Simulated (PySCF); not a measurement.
Level of theory: PBE-D3(BJ)/def2-TZVP // B3LYP-D3(BJ)/def2-SVP run with PySCF. Isolated molecules, 0 K electronic values unless said otherwise. One relaxed conformer stands for a flexible species; it need not be the lowest. 

Reference species (SMILES): `Bc1cc(O)ccn1` (neutral, multiplicity 1).

| Property | Value |
|---|---|
| HOMO–LUMO gap | 2.65 eV |
| HOMO | -5.83 eV |
| LUMO | -3.18 eV |
| S1 oscillator strength | 0.000 |

Changed species: `Bc1cnccc1O`.

**Question.** What does the change do to the HOMO–LUMO gap, HOMO, LUMO and S1 oscillator strength?

**Answer.** the HOMO–LUMO gap rises by 0.34 eV, to 2.99 eV; the HOMO drops by 0.20 eV, to -6.03 eV; the LUMO increases by 0.14 eV, to -3.04 eV; the S1 oscillator strength stays essentially unchanged.
